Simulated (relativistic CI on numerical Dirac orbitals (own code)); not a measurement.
**Radial parameters of Fl⁷⁶⁺**

Computed by Dirac-Coulomb-Breit CI, orbitals from a KLI potential per configuration, a model potential for QED, unscaled Slater integrals (own radial code, finite nucleus).

Slater integrals F^k, G^k are unscaled and averaged over j, outside the closed core [Ar] 3d10; ζ comes from projecting the Hamiltonian with its Breit term on Σ l·s of the shell.

- 4s²4p⁶4d²: F^2(4d,4d) = 435820, F^4(4d,4d) = 296800, ζ(4d) = 570530 cm⁻¹; <r>(4d) = 0.2264, <r^2>(4d) = 0.05885 (bohr units).
- 4s²4p⁶4d4f: ζ(4d) = 570110, F^2(4d,4f) = 442610, F^4(4d,4f) = 285630, G^1(4d,4f) = 411650, G^3(4d,4f) = 295690, G^5(4d,4f) = 220950, ζ(4f) = 130460 cm⁻¹; <r>(4d) = 0.2265, <r^2>(4d) = 0.05891, <r>(4f) = 0.2058, <r^2>(4f) = 0.0476 (bohr units).
- 4s²4p⁵4d³: ζ(4p) = 5.504e+06, F^2(4d,4d) = 435810, F^4(4d,4d) = 296790, F^2(4p,4d) = 434150, G^1(4p,4d) = 526430, G^3(4p,4d) = 337480, ζ(4d) = 569810 cm⁻¹; <r>(4p) = 0.2234, <r^2>(4p) = 0.05717, <r>(4d) = 0.2264, <r^2>(4d) = 0.05884 (bohr units).

Q: Give the Racah parameters of the d shell in 4s²4p⁶4d².

A: B = F²/49 − 5F⁴/441 = 5529 cm⁻¹ and C = 35F⁴/441 = 23555 cm⁻¹.

Averages of the first 10 configurations, taken without configuration mixing, which lowers the lowest level and can move excited configurations by several eV; other configurations of the list can lie among them:

```csv
Configuration,Parity,States,Average energy above the lowest level (eV)
4s²4p⁶4d²,even,45,219.9
4s²4p⁶4d4f,odd,140,695.0
4s²4p⁵4d³,odd,720,996.0
4s²4p⁵4d²4f,even,3780,1466.7
4s4p⁶4d³,even,240,1924.7
4s4p⁶4d²4f,odd,1260,2395.4
4s²4p⁶4f5s,odd,28,2227.3
4s²4p⁶4d5s,even,20,1753.5
4s²4p⁶4d5p,odd,60,2173.8
4s²4p⁶4f²,even,91,1175.4
```

The run behind this took 2.1 s on one thread of Arm Neoverse N1. The host was shared, so the time is rough.
